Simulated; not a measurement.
Results of a calculation; reference values are marked as such.
The seaborgium ion Sg+, configuration [Hg] 5f14 6p5 6d3 7s2 6f1 (not the ground configuration). Level of theory: scalar-relativistic Kohn-Sham, MS2 meta-GGA, spin-polarised, spherical densities, finite nucleus; open shells are filled with parallel spins first (spin-orbit coupling, left out, can overturn this in heavy ions); meta-GGA in the generalised Kohn-Sham scheme; Fermi nuclear charge, rms radius 5.97 fm (estimated from 0.836 A^(1/3) + 0.57 fm) (a radial shooting solver on a logarithmic mesh with Libxc functionals).

Normalised radial functions P(r) = r R(r), r in bohr:

r	6p down	7s up
0.0006673	0.0023	0.0367
0.0007957	0.0031	0.0404
0.0009413	0.0040	0.0441
0.001122	0.0052	0.0481
0.001338	0.0068	0.0521
0.001583	0.0088	0.0558
0.001888	0.0115	0.0595
0.002233	0.0149	0.0627
0.002663	0.0193	0.0652
0.00315	0.0248	0.0667
0.003756	0.0320	0.0669
0.004479	0.0411	0.0650
0.005299	0.0519	0.0609
0.006319	0.0658	0.0537
0.007474	0.0816	0.0434
0.008913	0.1010	0.0288
0.01063	0.1230	0.0102
0.01257	0.1456	-0.0109
0.01499	0.1693	-0.0352
0.01773	0.1891	-0.0587
0.02115	0.2031	-0.0801
0.02522	0.2044	-0.0938
0.02983	0.1880	-0.0952
0.03557	0.1465	-0.0799
0.04208	0.0807	-0.0473
0.05017	-0.0134	0.0036
0.05935	-0.1164	0.0597
0.07077	-0.2159	0.1110
0.08439	-0.2746	0.1342
0.09983	-0.2617	0.1136
0.119	-0.1574	0.0429
0.1408	0.0172	-0.0552
0.1679	0.2243	-0.1492
0.2002	0.3670	-0.1827
0.2369	0.3616	-0.1262
0.2824	0.1745	0.0140
0.3341	-0.1265	0.1665
0.3984	-0.4307	0.2546
0.4713	-0.5577	0.2071
0.562	-0.4229	0.0239
0.6701	-0.0452	-0.2088
0.7927	0.4109	-0.3655
0.9453	0.8158	-0.3711
1.118	1.0167	-0.2078
1.333	1.0046	0.0857
1.59	0.8222	0.4042
1.881	0.5814	0.6374
2.243	0.3452	0.7449
2.653	0.1789	0.7083
3.164	0.0764	0.5623
3.772	0.0269	0.3739
4.463	0.0076	0.2136
5.321	0.0015	0.0981
6.295	0.0002	0.0389
7.506	0.0000	0.0117
8.879	0.0000	0.0028
10.59	0.0000	0.0004
12.63	0.0000	0.0000
14.94	0.0000	0.0000
17.81	0.0000	0.0000
21.07	0.0000	0.0000
25.12	0.0000	0.0000

6p down: eigenvalue -56.729 eV, 4 radial nodes at r = 0.0490, 0.139, 0.313, 0.682 bohr, <r> = 1.34 bohr, 90 % of the charge inside 1.92 bohr. 7s up: eigenvalue -19.966 eV, 6 radial nodes at r = 0.0116, 0.0496, 0.129, 0.278, 0.572, 1.27 bohr, <r> = 2.58 bohr, 90 % of the charge inside 3.67 bohr.

Run time: the run behind this needed 0.34 s (wall time) on one thread (processor not recorded).
